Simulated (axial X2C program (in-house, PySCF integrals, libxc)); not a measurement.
## Worked dissociation energy of RgCl⁻: MP2, non-relativistic

Computed with an axial X2C code built on PySCF integrals. The Hamiltonian is the X2C one with the speed of light multiplied by 100, which is the non-relativistic limit. Basis: Rg dyall-av2z [12s11p9d6f], Cl dyall-av2z [7s7p2d] (cores contracted in-house); Gaussian nuclei, density fitting, unrestricted open shells. Masses: Rg 282 u (mass number), Cl 34.969 u.

Molecular state: M_S = 1/2, Λ = 0 (beyond evenly filled blocks: σα).

Correlated methods: 19 electrons correlated (number of frozen shells: Rg 6 s, 5 p, 3 d, 2 f; Cl 2 s, 1 p), 183 virtual spin orbitals or spinors in MP2.

| Property | Result |
| --- | --- |
| E(Rg) (2M_S = 1, M_L = 0) | -40074.047418 hartree |
| E(Cl-) (2M_S = 0, M_L = 0) | -459.729742 hartree |
| E(RgCl⁻) at Re | -40533.809708 hartree |
| ωe | 172.0 cm⁻¹ |
| ωexe | 1.16 cm⁻¹ |

Question: Work out De and D0.

Answer: De = -40074.047418 + (-459.729742) − (-40533.809708) = 0.03255 hartree = 0.886 eV. The zero-point energy is ωe/2 − ωexe/4 = 86 cm⁻¹ = 0.011 eV, so D0 = 0.875 eV.

Occupations by symmetry block were frozen at the best pattern of an incomplete PBE0 search. De is counted from the lowest determinant-based energies of the atoms at the same level, without counterpoise correction.

Each atomic determinant is the lowest at this level and need not be a pure term. Totals compare only within one Hamiltonian and basis.

The calculation behind this (2 atoms in its input) took 5.3 s (wall time) on one thread of Arm Neoverse V1. The host was shared with other jobs.
